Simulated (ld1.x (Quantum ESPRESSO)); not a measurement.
## Logarithmic derivatives: tantalum, RRKJ

```json
{
 "Element": "Ta",
 "Generator": "ld1.x (Quantum ESPRESSO) 7.5",
 "Type": "norm-conserving RRKJ (Kleinman–Bylander form)",
 "Functional": "LDA (PZ)",
 "Relativity": "scalar-relativistic",
 "Frozen core": "[Xe] 4f14",
 "Valence charge": "5",
 "Reference configuration": "5d3 6s2 6p0",
 "Partial waves": "6s (bound): rc 2.70 bohr; 6p (bound, empty): rc 2.90 bohr; 5d (bound): rc 2.35 bohr",
 "Local potential": "all-electron potential smoothed inside 1.85 bohr (lloc = -2)",
 "Core correction": "a·sin(br)/r model core inside 1.15 bohr",
 "rho0": "0.001"
}
```

The phase is arctan(r·u′/u) with u = r·R(r), unwrapped; energies in Ry, scanned from -2 to 5 Ry. A pole is an energy at which the radial function vanishes at the test radius. The pseudo phase is shifted by a multiple of π to meet the all-electron one at the reference energy, and phase errors are pseudo minus all-electron; the curves can meet again beyond the range given. Levels narrower than the energy grid can be missing from the lists of poles. Where the grid stepped over a known ghost or core level, its pole and its step of π were put in at the level’s energy.

```csv
channel,radius (bohr),reference energy (Ry),"poles, all-electron","poles, pseudo",unbroken range about the reference energy with phases within 0.05 rad,phase error 1 Ry above the reference energy (rad)
s,3.17,-0.41,0.87,"-0.87, 0.89",-0.8 to 2.8,+0.004
p,3.17,-0.11,2.05,"0.63, 2.64",below 0.2,-2.480
d,3.17,-0.28,"0.04, 4.20","0.05, 4.31",below 1.6,+0.002
```

Note: ghost state, extra bound levels that the all-electron valence spectrum of the same l lacks: s at -11.9 eV. A true bound ghost makes a file unfit for plane-wave use.

Phases in the s channel:

```csv
E (Ry),all-electron,pseudo
-2.00,1.278,4.416
-1.76,1.243,4.380
-1.52,1.193,4.327
-1.28,1.116,4.245
-1.04,0.982,4.090
-0.80,0.702,0.772
-0.56,0.041,0.046
-0.32,-0.788,-0.787
-0.08,-1.186,-1.183
0.16,-1.365,-1.361
0.40,-1.463,-1.459
0.64,-1.526,-1.523
0.88,-1.573,-1.570
1.12,-1.611,-1.608
1.36,-1.645,-1.642
1.60,-1.677,-1.676
1.84,-1.710,-1.710
2.08,-1.748,-1.750
2.32,-1.793,-1.801
2.56,-1.853,-1.871
2.80,-1.939,-1.982
3.04,-2.082,-2.191
3.28,-2.357,-2.673
3.52,-2.934,-3.542
3.76,-3.685,-4.101
4.00,-4.114,-4.338
4.24,-4.318,-4.458
4.48,-4.429,-4.531
4.72,-4.499,-4.579
4.96,-4.547,-4.615
```

The calculation behind this needed 3.6 s of wall time on one thread (processor not recorded).
